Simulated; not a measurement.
The numbers below are computed, except where a source is named.
Species: Th IV. Configuration: [Xe] 4f14 5d10 5f1 6s1 6p6 6d1 (not the ground configuration). Level of theory: scalar-relativistic Kohn-Sham, PW91, spin-polarised, spherical densities, finite nucleus; open shells are filled with parallel spins first (spin-orbit coupling, left out, can overturn this in heavy ions); Fermi nuclear charge, rms radius 5.7848 fm (a radial shooting solver on a logarithmic mesh with Libxc functionals).

Normalised radial functions P(r) = r R(r), r in bohr:

r            5d up    6p up  6p down
0.0008803   0.0000   0.0016   0.0016
0.001193    0.0000   0.0026   0.0026
0.001617    0.0001   0.0043   0.0043
0.002191    0.0002   0.0070   0.0069
0.002994    0.0004   0.0114   0.0114
0.004057    0.0009   0.0183   0.0182
0.005499    0.0020   0.0290   0.0288
0.007453    0.0045   0.0449   0.0447
0.0101      0.0097   0.0676   0.0672
0.01369     0.0207   0.0972   0.0967
0.01855     0.0427   0.1305   0.1298
0.02514     0.0842   0.1574   0.1566
0.03407     0.1555   0.1581   0.1573
0.04618     0.2617   0.1067   0.1062
0.06259     0.3854  -0.0101  -0.0101
0.0855      0.4625  -0.1597  -0.1590
0.1159      0.3725  -0.2234  -0.2223
0.157       0.0355  -0.0900  -0.0895
0.2128     -0.4344   0.1873   0.1865
0.2885     -0.6624   0.3132   0.3116
0.3909     -0.3048   0.0464   0.0457
0.5298      0.4938  -0.3806  -0.3790
0.7181      1.1232  -0.4159  -0.4125
0.9732      1.1303   0.1105   0.1134
1.319       0.6899   0.7154   0.7138
1.802       0.2546   0.8693   0.8666
2.442       0.0556   0.5710   0.5726
3.309       0.0061   0.2164   0.2223
4.485       0.0003   0.0441   0.0473
6.079       0.0000   0.0041   0.0044
8.238       0.0000   0.0001   0.0001

5d up: eigenvalue -113.48 eV, 2 radial nodes at r = 0.161, 0.443 bohr, <r> = 0.931 bohr, 90 % of the charge inside 1.36 bohr. 6p up: eigenvalue -46.089 eV, 4 radial nodes at r = 0.0612, 0.174, 0.404, 0.925 bohr, <r> = 1.84 bohr, 90 % of the charge inside 2.62 bohr. 6p down: eigenvalue -44.393 eV, 4 radial nodes at r = 0.0612, 0.174, 0.404, 0.924 bohr, <r> = 1.84 bohr, 90 % of the charge inside 2.63 bohr.

Cost: the calculation behind this needed 0.47 s on one thread (processor not recorded).
